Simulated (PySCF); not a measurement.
# A survey of 17O NMR shifts

Method: shieldings: GIAO PBE0/pcSseg-1, geometry: GFN2-xTB, in PySCF 2.14 (one conformer, non-relativistic Hamiltonian, in vacuum, averaged over atoms made equivalent by symmetry, fast rotation or ring inversion).

Shieldings were converted by a linear fit to measured shifts: 17O: δ = 266.70 − 0.911σ (rms 10.7 ppm, 155 shifts, 12.2 ppm with the 3 outliers that the fit left out vs liquid water, solution or neat liquid). Occasional misses reach two or three times the rms, and more in compound classes unlike the fitted ones.

Task: Give the 17O shifts of `O=C(O)[SiH2]OCCCl`, `Cl[Si@H]1OCCOCO1`, `CO[C@@H]1CO[Si@@H](Cl)O1`, `CO[Si@@H](Cl)OCC=O`, `C[Si]1(Cl)OCOCO1`, `CO[C@@H]1CO[Si@H](Cl)O1`.

Result: 
```
                                                compound                                              environment  δ (ppm)
    [O:1]=[C:2]([OH:3])[SiH2:4][O:5][CH2:6][CH2:7][Cl:8]                                      O1: carbonyl oxygen    428.4
    [O:1]=[C:2]([OH:3])[SiH2:4][O:5][CH2:6][CH2:7][Cl:8]                                 O3: acid hydroxyl oxygen    175.3
    [O:1]=[C:2]([OH:3])[SiH2:4][O:5][CH2:6][CH2:7][Cl:8]                               O5: oxygen bonded to C, Si    -22.4
    [Cl:1][Si@H:2]1[O:3][CH2:4][CH2:5][O:6][CH2:7][O:8]1         O8: oxygen bonded to C, Si, in a 7-membered ring     74.7
    [Cl:1][Si@H:2]1[O:3][CH2:4][CH2:5][O:6][CH2:7][O:8]1                                         O6: ether oxygen     51.5
    [Cl:1][Si@H:2]1[O:3][CH2:4][CH2:5][O:6][CH2:7][O:8]1         O3: oxygen bonded to C, Si, in a 7-membered ring     28.4
[CH3:1][O:2][C@@H:3]1[CH2:4][O:5][Si@@H:6]([Cl:7])[O:8]1         O8: oxygen bonded to C, Si, in a 5-membered ring     62.9
[CH3:1][O:2][C@@H:3]1[CH2:4][O:5][Si@@H:6]([Cl:7])[O:8]1                                         O2: ether oxygen     40.8
[CH3:1][O:2][C@@H:3]1[CH2:4][O:5][Si@@H:6]([Cl:7])[O:8]1         O5: oxygen bonded to C, Si, in a 5-membered ring     10.3
   [CH3:1][O:2][Si@@H:3]([Cl:4])[O:5][CH2:6][CH:7]=[O:8]                                      O8: aldehyde oxygen    600.2
   [CH3:1][O:2][Si@@H:3]([Cl:4])[O:5][CH2:6][CH:7]=[O:8]                               O5: oxygen bonded to C, Si      6.7
   [CH3:1][O:2][Si@@H:3]([Cl:4])[O:5][CH2:6][CH:7]=[O:8]                               O2: oxygen bonded to C, Si     -1.0
    [CH3:1][Si:2]1([Cl:3])[O:4][CH2:5][O:6][CH2:7][O:8]1                                         O6: ether oxygen     75.9
    [CH3:1][Si:2]1([Cl:3])[O:4][CH2:5][O:6][CH2:7][O:8]1  O4/8: oxygen bonded to C, Si, in a 6-membered ring (×2)     54.4
 [CH3:1][O:2][C@@H:3]1[CH2:4][O:5][Si@H:6]([Cl:7])[O:8]1         O8: oxygen bonded to C, Si, in a 5-membered ring     61.5
 [CH3:1][O:2][C@@H:3]1[CH2:4][O:5][Si@H:6]([Cl:7])[O:8]1                                         O2: ether oxygen     38.3
 [CH3:1][O:2][C@@H:3]1[CH2:4][O:5][Si@H:6]([Cl:7])[O:8]1         O5: oxygen bonded to C, Si, in a 5-membered ring      8.9
```

In solution the two oxygens of a carboxylic acid give one averaged line by proton exchange, and hydrogen bonding shields acid and N–H amide carbonyl oxygens by tens of ppm; neither is in these numbers.

Time and hardware: 6 timed runs behind this (PBE0/pcSseg-1 NMR shielding; inputs of 15 atoms) needed 52 to 67 s of wall time each (median 60 s), on one thread of Arm Neoverse N1. The hosts were shared with other jobs, which can slow a run.
